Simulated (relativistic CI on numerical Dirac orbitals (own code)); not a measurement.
Sensitivity of the levels of Md10+ to α and to the nuclear radius

Calculated at this level of theory: Dirac-Coulomb-Breit CI, KLI orbitals optimised for each configuration, derivatives by finite differences, unscaled Slater integrals, QED left out (own radial code, finite nucleus).

Configuration list (outside the closed core [Xe] 4f14 5d10 6p6): 5f5.6s2, 5f4.6s2.7s, 5f3.6s2.7s2, 5f4.6s.7s2, 5f5.7s2. Levels of other configurations are missing.

With x = (α/α₀)² − 1 an excitation energy changes as ω = ω₀ + qx; K = 2q/ω₀ is the relative enhancement. Terms are leading LS components, so labels can repeat. The field-shift factor is F = δν/δ⟨r²⟩ for the transition from the lowest level.

Lowest level 5f5.6s2 6H°_5/2.

```tsv
Level	ω₀ (cm⁻¹)	q (cm⁻¹)	K	F (GHz/fm²)
5f5.6s2 6H°_7/2	11814.0	16390	2.78	6.11
5f5.6s2 6F°_5/2	17917.5	12060	1.35	5.71
5f5.6s2 6F°_3/2	19204.2	14510	1.51	6.56
5f5.6s2 6H°_9/2	20714.4	24250	2.34	9.46
5f5.6s2 6F°_1/2	21140.9	17990	1.7	7.77
5f5.6s2 6H°_11/2	26834.1	25390	1.89	10.6
5f5.6s2 6F°_7/2	27763.6	22850	1.65	9.98
5f5.6s2 4M°_15/2	29717.4	13220	0.89	7.63
5f5.6s2 6H°_13/2	30823.3	22870	1.48	10.4
5f5.6s2 6F°_9/2	35206.5	25480	1.45	11.7
5f5.6s2 6F°_5/2	37582.0	27840	1.48	12.7
5f5.6s2 6H°_15/2	41092.0	32260	1.57	14.4
5f5.6s2 6F°_11/2	41191.6	25930	1.26	12.6
5f5.6s2 4F°_3/2	41970.8	29090	1.39	13.6
5f5.6s2 4I°_9/2	42554.5	23700	1.11	12.2
5f5.6s2 4L°_13/2	43670.4	28350	1.3	13.6
5f5.6s2 4K°_11/2	43944.7	28570	1.3	13.7
5f5.6s2 4P°_5/2	44195.3	21090	0.954	11.6
5f5.6s2 4G°_7/2	48157.2	31880	1.32	15.2
5f5.6s2 2P°_1/2	48825.5	23100	0.946	12.9
5f5.6s2 4M°_17/2	48869.4	28840	1.18	14.5
5f5.6s2 6P°_3/2	51136.0	22390	0.876	12.9
5f5.6s2 2G°_7/2	54546.9	21030	0.771	13
```

At this charge energies of transitions that change n are usually good to better than 1 %, and those within a shell (Δn = 0) to a few per cent. Terms inside the open d or f shell come out 10 to 20 % too wide with unscaled integrals. Levels and lines within the n = 5 or 6 shells can be off by up to 10 % or somewhat more, and those that change n by about 2 %, since core polarisation is missing.
